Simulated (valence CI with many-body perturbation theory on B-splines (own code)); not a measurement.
# Forbidden lines of Cm LXXXII

Calculated by configuration interaction combined with many-body perturbation theory (CI+MBPT): five valence electrons over a frozen Dirac-Fock core [Ne], a basis of 11 s, 11 p, 10 d, 8 f, 5 g, 2 h functions for each j, with the one-electron correlation potential Σ1, the two-electron term Σ2, the three-electron term Σ3, Breit, model QED; selected CI, second order for the rest, scaled by the run's own slope (own B-spline code, finite nucleus).

The last digits are not significant, and no measured levels were compared; by estimate large intervals hold to a few tenths of a per cent, small ones and those within an open d or f shell to about a per cent. Among the levels kept, up to 3400 cm⁻¹ of a level comes from second order outside the variational space, and about a tenth of that is noise between levels of different J, which matters for small intervals.

Lines 1 to 42 of 42 in falling wavelength, among levels below 3657.7 eV, chosen from the decays that carry over 1 % of a level's rate. Wavelengths and rates use the calculated energies. Electric multipoles are in the length gauge, E1 and E2 with the static RPA response of the core. Weak lines are less certain than strong ones. Lines between different terms over intervals too small for the method are left out, as are lines whose strength nearly cancels.

Levels are named by their leading jj configuration (3d3/2^4 stands for four electrons in 3d with j = 3/2), which in mixed levels can hold well under half, so a name can repeat and another be missing. Letters in brackets count levels of one name in rising energy.

```csv
λ vac (nm),Upper,Lower,Type,A (s⁻¹),Branch %
4.575,(3s^2 3p1/2 3p3/2 3d5/2) J=9/2,(3s^2 3p1/2 3p3/2 3d3/2) J=7/2,M1,1.12e+08,14.8
0.9992,(3s^2 3p3/2^2 3d5/2) J=7/2,(3s^2 3p1/2 3p3/2 3d5/2) J=7/2 [b],M1,1.63e+09,2.8
0.9978,(3s^2 3p3/2^2 3d5/2) J=9/2,(3s^2 3p1/2 3p3/2 3d5/2) J=7/2 [b],M1,5.13e+09,10.5
0.9961,(3s^2 3p1/2 3p3/2 3d5/2) J=7/2 [a],(3s^2 3p1/2^2 3d5/2) J=5/2,M1,1.05e+10,72.4
0.9829,(3s^2 3p1/2 3p3/2 3d5/2) J=9/2,(3s^2 3p1/2^2 3d5/2) J=5/2,E2,6.45e+08,85.1
0.9809,(3s^2 3p1/2 3p3/2 3d3/2) J=5/2 [a],(3s^2 3p1/2^2 3d3/2) J=3/2,M1,5.88e+09,23.9
0.9809,(3s^2 3p1/2 3p3/2 3d3/2) J=5/2 [a],(3s^2 3p1/2^2 3d3/2) J=3/2,E2,3.22e+08,1.3
0.9778,(3s^2 3p3/2^2 3d5/2) J=7/2,(3s^2 3p1/2 3p3/2 3d5/2) J=5/2 [a],M1,8.76e+09,15.1
0.9765,(3s^2 3p1/2 3p3/2^2) J=3/2,(3s^2 3p1/2^2 3p3/2) J=3/2,M1,1.80e+10,97.9
0.9765,(3s^2 3p1/2 3p3/2^2) J=3/2,(3s^2 3p1/2^2 3p3/2) J=3/2,E2,3.52e+08,1.9
0.9759,(3s^2 3p1/2 3p3/2 3d3/2) J=1/2 [a],(3s^2 3p1/2^2 3d3/2) J=3/2,M1,1.08e+10,5.4
0.9745,(3s^2 3p3/2^2 3d5/2) J=5/2 [a],(3s^2 3p1/2 3p3/2 3d5/2) J=3/2 [b],M1,6.49e+09,13.4
0.9737,(3s^2 3p3/2^3) J=3/2,(3s^2 3p1/2 3p3/2^2) J=1/2,M1,4.50e+09,5.1
0.9720,(3s^2 3p3/2^2 3d5/2) J=7/2,(3s^2 3p1/2 3p3/2 3d5/2) J=9/2,M1,2.11e+09,3.6
0.9720,(3s^2 3p3/2^2 3d5/2) J=7/2,(3s^2 3p1/2 3p3/2 3d5/2) J=9/2,E2,5.91e+08,1.0
0.9706,(3s^2 3p3/2^2 3d5/2) J=9/2,(3s^2 3p1/2 3p3/2 3d5/2) J=9/2,M1,7.46e+09,15.2
0.9706,(3s^2 3p3/2^2 3d5/2) J=9/2,(3s^2 3p1/2 3p3/2 3d5/2) J=9/2,E2,6.63e+08,1.4
0.9686,(3s^2 3p1/2 3p3/2 3d3/2) J=7/2,(3s^2 3p1/2^2 3d3/2) J=3/2,E2,7.44e+08,13.1
0.9651,(3s^2 3p1/2 3p3/2^2) J=5/2,(3s^2 3p1/2^2 3p3/2) J=3/2,M1,3.02e+09,25.2
0.9651,(3s^2 3p1/2 3p3/2^2) J=5/2,(3s^2 3p1/2^2 3p3/2) J=3/2,E2,1.27e+09,10.6
0.9609,(3s^2 3p3/2^2 3d5/2) J=1/2,(3s^2 3p1/2 3p3/2 3d5/2) J=3/2 [a],M1,1.64e+10,2.5
0.9594,(3s^2 3p3/2^2 3d5/2) J=7/2,(3s^2 3p1/2 3p3/2 3d5/2) J=7/2 [a],M1,5.77e+09,9.9
0.9581,(3s^2 3p3/2^2 3d5/2) J=9/2,(3s^2 3p1/2 3p3/2 3d5/2) J=7/2 [a],M1,5.77e+09,11.8
0.9581,(3s^2 3p3/2^2 3d5/2) J=9/2,(3s^2 3p1/2 3p3/2 3d5/2) J=7/2 [a],E2,5.55e+08,1.1
0.9571,(3s^2 3p3/2^3) J=3/2,(3s^2 3p1/2 3p3/2^2) J=5/2,M1,4.71e+09,5.3
0.9571,(3s^2 3p3/2^3) J=3/2,(3s^2 3p1/2 3p3/2^2) J=5/2,E2,1.99e+09,2.2
0.9488,(3s^2 3p1/2 3p3/2^2) J=1/2,(3s^2 3p1/2^2 3p3/2) J=3/2,M1,9.49e+09,86.1
0.9488,(3s^2 3p1/2 3p3/2^2) J=1/2,(3s^2 3p1/2^2 3p3/2) J=3/2,E2,9.76e+08,8.9
0.9462,(3s^2 3p3/2^3) J=3/2,(3s^2 3p1/2 3p3/2^2) J=3/2,M1,1.90e+10,21.3
0.9450,(3s^2 3p3/2^2 3d5/2) J=5/2 [a],(3s^2 3p1/2 3p3/2 3d5/2) J=5/2 [a],M1,1.25e+09,2.6
0.9416,(3s^2 3p3/2^2 3d5/2) J=5/2 [a],(3s^2 3p1/2 3p3/2 3d5/2) J=3/2 [a],M1,1.59e+09,3.3
0.9396,(3s^2 3p3/2^2 3d5/2) J=5/2 [a],(3s^2 3p1/2 3p3/2 3d5/2) J=9/2,E2,9.40e+08,1.9
0.9279,(3s^2 3p3/2^2 3d5/2) J=5/2 [a],(3s^2 3p1/2 3p3/2 3d5/2) J=7/2 [a],M1,9.99e+09,20.7
0.6671,(3s 3p1/2^2 3p3/2 3d3/2) J=5/2 [a],(3s^2 3p1/2^2 3p3/2) J=3/2,E2,1.98e+09,1.3
0.6632,(3s 3p1/2^2 3d3/2^2) J=3/2,(3s^2 3p1/2^2 3d3/2) J=3/2,E2,1.74e+09,1.1
0.6615,(3s 3p1/2^2 3p3/2 3d3/2) J=7/2,(3s^2 3p1/2^2 3p3/2) J=3/2,E2,3.24e+09,2.0
0.6581,(3s 3p1/2^2 3d3/2^2) J=5/2,(3s^2 3p1/2^2 3d3/2) J=3/2,E2,6.79e+09,3.8
0.6476,(3s 3p1/2^2 3d3/2^2) J=1/2,(3s^2 3p1/2^2 3d3/2) J=3/2,E2,5.09e+09,2.8
0.5678,(3s 3p1/2^2 3d5/2^2) J=7/2,(3s^2 3p1/2^2 3d5/2) J=5/2,E2,2.28e+10,1.0
0.5661,(3s 3p1/2^2 3d3/2 3d5/2) J=7/2 [b],(3s^2 3p1/2^2 3d3/2) J=3/2,E2,1.29e+10,1.0
0.5652,(3s 3p1/2^2 3d3/2 3d5/2) J=3/2 [b],(3s^2 3p1/2^2 3d3/2) J=3/2,E2,1.31e+10,1.0
0.5631,(3s 3p1/2^2 3d3/2 3d5/2) J=1/2,(3s^2 3p1/2^2 3d3/2) J=3/2,E2,1.50e+10,1.1
```

The run behind this took 2.4 min of wall time on one thread of Arm Neoverse V1. The host was shared with other jobs, which can slow a run.
